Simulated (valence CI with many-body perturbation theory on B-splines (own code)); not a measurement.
The numbers below are computed, except where a source is named.
## Hyperfine factors and g values of Es36+

Level of theory: configuration interaction combined with many-body perturbation theory (CI+MBPT): three valence electrons over a frozen Dirac-Fock core [Kr] 4d10 4f14, radial functions for each j: 11 s, 11 p, 10 d, 8 f, 5 g, 2 h, with the one-electron correlation potential Σ1, the two-electron term Σ2, the three-electron term Σ3, Breit, model QED; selected CI, second order for the rest, scaled by the run's own slope (own B-spline code, finite nucleus).

No measured spectrum was set against this ion. As an estimate, large intervals hold to a few tenths of a per cent, small ones and those within an open d or f shell to about a per cent. The list stops below the first excitations out of the core.

A/g_I is the dipole constant over the nuclear g factor μ/I (μ in nuclear magnetons, uniformly magnetised nucleus), B/Q the quadrupole constant per barn. Both hold the static response of the core; the bare values leave it out. Large factors of s and p1/2 electrons are usually good to 5 to 10 %; those of open d and f shells near neutrality can be off by tens of per cent, and small factors of p3/2, d and f electrons come from cancelling terms and can be off by a factor of two or in sign, in half-filled shells by more. B is blank for J = 1/2, where it vanishes, and for nearly pure S terms. Energies count from the lowest level.

Levels are named by their leading jj configuration (3d3/2^4 stands for four electrons in 3d with j = 3/2), which in mixed levels can hold well under half, so a name can repeat and another be missing. Letters in brackets count levels of one name in rising energy.

```csv
Level,E (eV),g,A/g_I (MHz),A/g_I bare,B/Q (MHz/b),B/Q bare
(5s^2 5p1/2) J=1/2,0.00,0.661,817000,787000,,
(5s 5p1/2^2) J=1/2,82.46,2.112,2270000,2180000,,
(5s^2 5p3/2) J=3/2,117.94,1.331,45400,41700,105000,100000
(5s 5p1/2 5p3/2) J=3/2 [a],190.72,1.642,471000,451000,86400,82300
(5s 5p1/2 5p3/2) J=5/2,196.86,1.347,645000,619000,81200,77200
(5s 5p1/2 5p3/2) J=3/2 [b],204.64,1.008,25800,23300,61100,58300
(5s 5p1/2 5p3/2) J=1/2,205.40,1.274,-926000,-894000,,
```

Time and hardware: the run behind this needed 2.3 min of wall time on one thread of Intel Xeon Platinum 8259CL (Skylake/Cascade Lake). The host was shared with other jobs, which can slow a run.
